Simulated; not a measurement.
Results of a calculation; reference values are marked as such.
Ar IV, 15 electrons, occupied as [Ne] 3s2 3p3 (the NIST ground configuration).

Level of theory: non-relativistic Kohn-Sham, exchange-only r2SCAN, spin-polarised, spherical densities, point nucleus; open shells are filled with parallel spins first; meta-GGA in the generalised Kohn-Sham scheme (a radial shooting solver on a logarithmic mesh with Libxc functionals).

Energy parts (Ry):
part                   energy
total             -1047.71619
kinetic            1047.71619
electron-nucleus  -2445.31954
Hartree             407.94376
exchange            -58.05659

Orbitals (lengths in bohr, moments of r in powers of bohr; r(90%) holds 90 % of the orbital's charge):
orbital  occ.  eigenvalue (Ry)      <r>     <r^2>   <1/r>  r(90%)
1s up       1        -233.1118  0.08621  0.009989   17.54   0.154
1s down     1        -233.0307  0.08618  0.009983   17.55   0.154
2s up       1        -25.56120   0.4140    0.2034   3.550   0.645
2s down     1        -25.51162   0.4138    0.2028   3.546   0.644
2p up       3        -20.63369   0.3759    0.1755   3.454   0.621
2p down     3        -20.53776   0.3758    0.1750   3.451   0.620
3s up       1         -5.01338    1.296     1.919   1.065    1.92
3s down     1         -4.47396    1.316     1.985   1.050    1.96
3p up       3         -3.80244    1.390     2.236  0.9697    2.10
3p down     0         -3.29295    1.422     2.349  0.9510    2.16
3d up       0         -2.03472    1.626     3.155  0.7571    2.57
3d down     0         -1.58989    1.670     3.342  0.7431    2.65

The highest occupied level is 3p up at -51.735 eV. For comparison, the ionisation energy in NIST's Atomic Spectra Database is 59.6 eV (semi-empirical). In exact Kohn-Sham theory the highest level is minus the ionisation energy, but local and semilocal functionals leave it too shallow, through self-interaction and a potential that decays too fast; potentials with the right tail come closer. The spin density at the nucleus is 0.2084 e/bohr^3 (1s -0.7981, 2s 0.5341, 3s 0.4724), a Fermi contact field of 10.9 T. The density falls to 0.001 e/bohr^3 at r = 2.96 bohr.

Time and hardware: the run behind this took 0.11 s on one thread (processor not recorded).
